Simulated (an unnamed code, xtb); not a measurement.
One start, two levels: C2H8AlN (intended: SMILES C[N](C)[AlH2]), bond C1-H7 stretched by 0.9 A.

```xyz
12

C     -1.1340    -0.0497     0.8263
N      0.2901     0.2299     0.6108
C      0.9846    -0.9904     0.1851
Al     0.5021     1.6164    -0.7231
H     -1.2564    -0.8210     1.6170
H     -1.6532     0.8668     1.1806
H     -2.0189    -0.6989    -0.8616
H      0.8921    -1.7750     0.9669
H      2.0691    -0.7860     0.0540
H      0.5688    -1.3821    -0.7706
H      1.5547     1.3725    -1.8990
H     -0.7992     2.4177    -1.1866
```
Charge 0, spin multiplicity 1.

With GFN2-xTB as run in xtb 6.7.1 the first stationary point (minimum) lies 327.5 kJ/mol below the start; the intended bonds are there; point group C2v.

What does PBE0/def2-TZVP, restricted (unnamed code) give from the same start?

The same connectivity: the first stationary point (minimum) lies 385.6 kJ/mol below the start; the intended bonds are there; point group C2v.
Distances (Å): C1–N2 1.443, C1–H5 1.099, C1–H6 1.092, C1–H7 1.099, N2–C3 1.443, N2–Al4 1.773, C3–H8 1.099, C3–H9 1.092, C3–H10 1.099, Al4–H11 1.584, Al4–H12 1.584; angles (°): N2–C1–H5 111.6, N2–C1–H6 110.8, N2–C1–H7 111.6, H5–C1–H6 107.8, H5–C1–H7 107.1, H6–C1–H7 107.8, C1–N2–C3 112.3, C1–N2–Al4 123.8, C3–N2–Al4 123.8, N2–C3–H8 111.6, N2–C3–H9 110.8, N2–C3–H10 111.6, H8–C3–H9 107.8, H8–C3–H10 107.1 (the first ones only).  Bonds are judged by distance (1.2 times the sum of covalent radii, 1.32 for bridging hydrogen, 1.5 where pieces are held stiffly; atoms across a flat four-ring of two O, N, S or halogen bridges, and doubly bridged s-block atoms, are not joined).
